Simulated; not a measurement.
Ligand exchange: C2H2F4 + CuI → C2H2F3I + CuF

Species: C2H2F4 (norflurane) `FCC(F)(F)F`, singlet; CuI, singlet; C2H2F3I (1,1,1-trifluoro-2-iodoethane) `FC(F)(F)CI`, singlet; CuF (fluorocopper), singlet. The partners trade F for I: C–F and Cu–I bonds give way to C–I and Cu–F.

Shapes, held fixed at every level: PBE0-D4/def2-TZVP. Programs: an electronic-structure code. The zero-point and thermal change to 298 K, harmonic and unscaled (PBE0-D4/def2-TZVP), is -4.8 kJ/mol.

**Question.** Estimate ΔH(298 K) of this reaction.

**Answer.** wB97X-V/def2-TZVPP gives ΔH(298 K) = +99.8 kJ/mol; the levels span +92.5 to +172.4. The median of the levels is +109.9. No measured value is set beside it here. For atoms past krypton def2 sets carry core potentials with scalar relativity. Core time is wall time times threads, on shared x86 and Arm servers, and rough.

```csv
level,kind,ΔH(298 K) (kJ/mol),core time (sum over the molecules)
HF/def2-SVP,Hartree–Fock,+172.4,–
PBE-D4/def2-TZVPP,GGA,+92.5,19 s
B3LYP-D4/def2-TZVPP,global hybrid,+99.8,32 s
BHLYP-D4/def2-TZVPP,global hybrid,+118.2,23 s
PBE0-D4/def2-TZVPP,global hybrid,+109.9,22 s
r2SCAN0-D4/def2-TZVPP,global hybrid,+115.4,36 s
wB97X-V/def2-TZVPP,range-separated hybrid,+99.8,57 s
```

Run times: 32 timed runs behind this (inputs of 2 to 8 atoms) took 0.4 s to 2.1 min of wall time each (median 2.1 s), on 2 to 4 threads of various AMD EPYC and Arm Neoverse processors (where recorded). Some hosts were shared with other jobs. The program was a development build.
